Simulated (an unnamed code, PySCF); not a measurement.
Species: H4S2 (charge +1, doublet). It need not be the lowest isomer of its formula. 
Coordinates optimised at B3LYP-D3(BJ)/def2-TZVP (unnamed code):
```
S
H 1 1.3503
H 1 1.3503 2 92.89
S 1 2.8638 2 89.55 3 -89.57
H 4 1.3503 1 89.55 2 -87.85
H 4 1.3503 5 92.89 1 89.57
```
Charge +1, spin multiplicity 2.

Total electronic energies in hartree. Valence correlation only, unless marked. Open shells are spin-unrestricted. No spin-orbit coupling. No relativistic terms. CBS marks a two-point X^-3 extrapolation of the correlation energy; Hartree-Fock from the larger set. The bracket is a focal-point correction in the basis named. The program attaches cautions to a run behind SCS-MP2/6-31G: other roots.

| level | program | energy (Eh) |
|---|---|---|
| HF/def2-TZVPPD | unnamed code | -797.11055 |
| PBE0-D4/def2-TZVP | unnamed code + dftd4 | [?] |
| M06-2X/def2-TZVPD | PySCF | -798.43571 |
| B2PLYP-D3(BJ)/def2-TZVPD | unnamed code + dftd3 | [?] |
| MP2/cc-pVTZ | unnamed code | -797.47941 |
| MP2/def2-TZVPPD | unnamed code | -797.47322 |
| SCS-MP2/6-31G | unnamed code | -797.05953 |
| CCSD(T)/aug-cc-pV(T+d)Z | unnamed code | -797.55807 |
| RI-MP2/CBS(aug-cc-pV(T+d)Z,aug-cc-pV(Q+d)Z)+[CCSD(T)-MP2]/aug-cc-pV(T+d)Z | unnamed code | -797.6077 |

Task: Some entries are withheld; supply them.

Result: 
- PBE0-D4/def2-TZVP, energy (Eh): -798.20834
- B2PLYP-D3(BJ)/def2-TZVPD, energy (Eh): -798.22642
